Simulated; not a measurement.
Species: the gold ion Au+. Configuration: [Kr] 4d10 4f14 5s1 5p6 5d10 6d1 (not the ground configuration). All-electron calculation, Dirac Kohn-Sham, BLYP, spin-unpolarised, spherical densities, finite nucleus; open shells are shared between the two j in proportion to 2j + 1; Fermi nuclear charge, rms radius 5.4371 fm. Program: a radial shooting solver on a logarithmic mesh with Libxc functionals.

Radial electron density D(r) = 4 pi r^2 rho(r):

r (bohr),D(r) (e/bohr)
0.0007432,6.797
0.001032,11.13
0.001432,17.88
0.001988,28.01
0.00276,42.38
0.003831,61.16
0.005318,82.72
0.007383,102.6
0.01025,113.8
0.01423,111.6
0.01975,102.6
0.02742,105.8
0.03806,130.4
0.05284,146.8
0.07335,127.2
0.1018,117.5
0.1413,136.9
0.1962,105.9
0.2724,75.23
0.3781,89.35
0.5249,59.18
0.7228,27.28
1.003,19.61
1.393,11.63
1.934,4.200
2.684,0.9618
3.726,0.2497
5.173,0.2117
7.181,0.1280
9.968,0.02839
13.84,0.001713

D(r) has 4 maxima, at r = 0.0114, 0.0520, 0.144, 0.375 bohr, and minima at 0.0224, 0.0932, 0.266 bohr, inside which lie 2.04, 11.11, 30.03 electrons.

The calculation behind this took 0.23 s of wall time on one thread (processor not recorded).
